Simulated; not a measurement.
Consider the substitution at a C–B bond: `CB(C)[SiH2]N` + `[SH][Zn][SH]` → `C[S][Zn][SH]` + `CB[SiH2]N`.

Computed with an electronic-structure code on PBE0-D4/def2-TZVP structures; ΔE is electronic, products minus reactants. CBS: MP2 limit from def2 TZ/QZ plus the TZ coupled-cluster correction, frozen cores. Functionals use def2-TZVPP. HSE06 is defined as in plane-wave codes. Scalar relativity is left out up to krypton. One conformer a species, not always the lowest.

`CB(C)[SiH2]N`:

Cartesian coordinates in Å:
```
C 1.232 -1.044 0.623
B 0.135 -0.485 -0.339
C -0.156 -1.203 -1.697
Si -0.956 1.157 0.144
N -0.522 2.089 1.541
H 1.985 -1.673 0.140
H 0.685 -1.703 1.319
H 1.719 -0.296 1.252
H -1.152 -1.044 -2.116
H 0.551 -0.748 -2.410
H 0.073 -2.274 -1.692
H -0.936 2.111 -1.006
H -2.373 0.707 0.323
H -0.519 1.654 2.450
H 0.233 2.752 1.467
```

`[SH][Zn][SH]`:

```xyz
5

S     1.975    0.489    0.823
Zn    0.060    0.316   -0.164
S    -1.848    0.180   -1.171
H     2.299   -0.790    0.562
H    -2.487   -0.195   -0.049
```

`C[S][Zn][SH]`:

Cartesian coordinates in Å:
```
C 0.691 0.670 1.406
S 1.249 0.815 -0.324
Zn -0.360 -0.130 -1.409
S -1.979 -1.050 -2.513
H 1.469 1.128 2.017
H 0.582 -0.370 1.710
H -0.242 1.206 1.576
H -1.410 -2.267 -2.463
```

`CB[SiH2]N`:

```xyz
12

C     0.529    1.963   -0.619
B    -0.141    0.854    0.240
Si    0.075   -1.108   -0.156
N    -1.006   -2.064    0.791
H     0.974    1.647   -1.563
H     1.333    2.386    0.005
H    -0.148    2.805   -0.797
H    -0.754    1.206    1.215
H     1.535   -1.420    0.038
H    -0.187   -1.409   -1.594
H    -1.027   -3.066    0.694
H    -1.183   -1.794    1.745
```

**Question.** Is it downhill or uphill in electronic energy at CCSD(T)/CBS, and by how much? (Best estimate.)

**Answer.** The program gave: Uphill: ΔE = +0.75 eV.

**Question.** What do these levels give: r2SCAN-D4, r2SCANh-D4, r2SCAN0-D4, HSE06-D4, BHLYP-D4, PBE, BHLYP, MP2/def2-SVP, CCSD/def2-TZVPP, CCSD(T)/def2-TZVPP, HF/def2-QZVPP, MP2/def2-QZVPP? (Best estimate.)

**Answer.** The program gave: r2SCAN-D4 0.77, r2SCANh-D4 0.78, r2SCAN0-D4 0.78, HSE06-D4 0.76, BHLYP-D4 0.74, PBE 0.73, BHLYP 0.72, MP2/def2-SVP 0.80, CCSD/def2-TZVPP 0.77, CCSD(T)/def2-TZVPP 0.77, HF/def2-QZVPP 0.68, MP2/def2-QZVPP 0.75 eV.

Largest T1 diagnostic among the species: 0.014.

Leaving LDA and LC-ωPBE aside and taking each functional with its dispersion term where it has one, the values, not all of them listed here, spread over 0.10 eV, from BLYP-D4 to B97M-V. LDA lies +0.11 eV from PBE without D4. From BLYP to BHLYP (50 % exact exchange), in def2-TZVPP and without D4, ΔE moves by +0.05 eV.

Wall-clock times of runs on species here (5 to 15 atoms): BLYP-D4/def2-TZVPP single point (4 runs), 1.8 to 3.1 s each; PBE0-D4/def2-TZVPP single point (4 runs), 2.9 to 5 s each; CCSD(T)/def2-SVP single point (2 runs), 5.5 to 7.5 s each; r2SCANh-D4/def2-TZVPP single point (4 runs), 4.8 to 8.6 s each; PBE0-D4/def2-TZVP relaxation (4 runs), 37 s to 2.5 min each; CCSD(T)/def2-TZVPP single point (2 runs), 7.3 to 9.4 min each. They ran on 2 to 4 threads of Arm Neoverse V2 (where recorded). Some hosts were shared, and the program was a development build.
